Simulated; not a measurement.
The structure below was handed to an optimiser as a first guess. Ge2H6O2 (intended: SMILES [OH][GeH2][O][GeH3]), H5 moved onto O3.

```xyz
10

O      2.8432    -0.9867    -0.2845
Ge     1.0561    -1.0120    -0.1894
O      0.5031     0.6612     0.0589
Ge    -1.2556     0.7674     0.2684
H      1.0052     1.4264    -0.3915
H      0.5493    -1.6037    -1.5334
H      0.6714    -1.8765     1.0151
H     -2.0375     0.1384    -0.9110
H     -1.6092     2.2927     0.3259
H     -1.7261     0.1927     1.6416
```
Charge 0, spin multiplicity 1.

Task: Describe the outcome of relaxing it with PBE0/def2-TZVP, restricted.

Result: After 31 energy evaluations the energy has fallen by 42.4 kcal/mol and it keeps the bonding that the shown geometry already has, which is not the intended one. The end point (C1): minimum.

Final geometry:
```xyz
10

O      2.5807    -0.3888     0.2675
Ge     1.3051    -1.2924    -0.2864
O      0.1838     0.4560    -0.4810
Ge    -1.3817     0.9699     0.3088
H      0.9910     0.9098    -0.1536
H      1.1942    -1.8256    -1.7315
H      0.3478    -2.0704     0.6541
H     -2.4245     0.1063    -0.3979
H     -1.5298     2.4646     0.0139
H     -1.2667     0.6705     1.8062
```

Another start of this set ends 46.1 kcal/mol lower at this level (the intended structure, SMILES [OH][GeH2][O][GeH3]; C1). Bonds are judged by distance (1.2 times the sum of covalent radii, 1.32 for bridging hydrogen, 1.5 where pieces are held stiffly; atoms across a flat four-ring of two O, N, S or halogen bridges, and doubly bridged s-block atoms, are not joined).
